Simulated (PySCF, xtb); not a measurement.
C₂H₂BF₂N, SMILES FB1C=N[C@H]1F.

GFN2-xTB (xtb) at its own geometry gives an orbital gap of 2.86 eV and a dipole moment of 1.81 D.

Coordinates come from a r2SCAN-D4/def2-SVP optimisation. The structure was generated by enumeration; whether it is a known compound was not checked.

### Question
What does CAM-B3LYP/def2-TZVP (PySCF) give? (An estimate is asked for; the answer gives what the named calculation found.)

### Answer
gap 8.75 eV (levels -9.54 and -0.80 eV), dipole 2.78 D.
